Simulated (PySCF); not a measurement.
A mixed set of molecules. Computed with TDDFT CAM-B3LYP/def2-SVPD, vertical, gas phase, core orbitals frozen in the response in PySCF 2.14.0, density-fitted response routines. Geometries: GFN2-xTB; one conformer of each isolated species. Triplets are in the Tamm–Dancoff approximation. 'Strongest' means the level of largest summed f among the lowest 8 singlets; it needn't be the same kind of state in each.

Question: Rank by computed energy of the strongest computed level, lowest first.
A. `[H]/N=C/[C@]1(C)N[C@@H]1CF`
B. `C=C/C=C(/C)C(C)=S`
C. `[C@H]12C[C@H]1[C@H]2F`
D. `COC(=O)[SiH2]F`
E. `CNC1=C([SiH3])SC=C1`
F. `CC1=C(N[SiH3])C=CS1`

Answer: E (4.71 eV), F (4.93 eV), A (6.17 eV), B (6.29 eV), C (8.32 eV), D (8.52 eV).

| SMILES | strongest (eV) | T1 (eV) | f (S1) | gap (eV) | α (au) | S1 mainly |
| --- | --- | --- | --- | --- | --- | --- |
| CNc1ccsc1[SiH3] | 4.71 | 3.29 | 0.150 | 7.50 | 112.7 | H→L (96%) |
| Cc1sccc1N[SiH3] | 4.93 | 3.40 | 0.043 | 7.74 | 110.9 | H→L+1 (56%) |
| [H]/N=C/[C@]1(C)N[C@@H]1CF | 6.17 | 4.39 | 0.001 | 9.23 | 74.5 | H-1→L (91%) |
| C=C/C=C(/C)C(C)=S | 6.29 | 1.55 | 0.000 | 5.62 | 119.1 | H→L (96%) |
| F[C@H]1[C@H]2C[C@@H]12 | 8.32 | 7.24 | 0.005 | 10.91 | 42.9 | H→L (96%) |
| COC(=O)[SiH2]F | 8.52 | 4.30 | 0.004 | 9.44 | 56.7 | H→L (87%) |

H and L stand for HOMO and LUMO.

Cost: 6 timed runs behind this (TDDFT CAM-B3LYP/def2-SVPD; inputs of 10 to 18 atoms) took 14 s to 1.9 min of wall time each (median 78 s), on one thread of various Arm Neoverse and Intel Xeon processors (where recorded). Some hosts were shared with other jobs, which can slow a run.
